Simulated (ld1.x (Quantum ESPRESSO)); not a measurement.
**Plane-wave convergence, TM semilocal potential for Fr (Z = 87)**

ld1.x (Quantum ESPRESSO) 7.5 input, shortened:

```
&input
   title='Fr', zed=87., rel=1, dft='PBE', iswitch=3,
   config='[Rn] 6d-2 7s1 7p0'
 /
 &inputp
   pseudotype=1, tm=.true., lloc=0,
   nlcc=.false.
 /
3
7P  2  1   0.00   0.00  3.95  3.95  0.0
6D  3  2  -2.00   0.40  4.00  4.00  0.0
7S  1  0   1.00   0.00  3.95  3.95  0.0
 &test
   configts(1)='7s1 7p0'
 /
```

The pseudo-atom Hamiltonian at the reference potential is diagonalised in spherical Bessel functions j_l(qr) that vanish at 20 bohr, with q² up to the cutoff. All-electron valence levels (Ry): 7p -0.0445, 7s -0.1594.

**Question.** How do the lowest levels (Ry) of each channel move with the cutoff, and are there ghosts?

**Answer.**

```tsv
cutoff (Ry)	p #1	d #1	d #2	s #1	s #2	Σ f·Δε (mRy)
8	-0.0421	-0.0176	0.0632	-0.1594	0.0094	0.1
10	-0.0422	-0.0187	0.0623	-0.1594	0.0093	0.0
400	-0.0436	-0.0195	0.0618	-0.1594	0.0093	0.0
```

Result: no extra level below or beside the all-electron valence levels (p, d, s tested); the semilocal form is local in each channel, so this says nothing of the separable form that plane-wave codes build from it; 10 mRy is reached at 6 Ry and 1 mRy at 6 Ry.

1 of 2 tests not solved or not reliable.

Time and hardware: the calculation behind this took 1 s on one thread (processor not recorded).
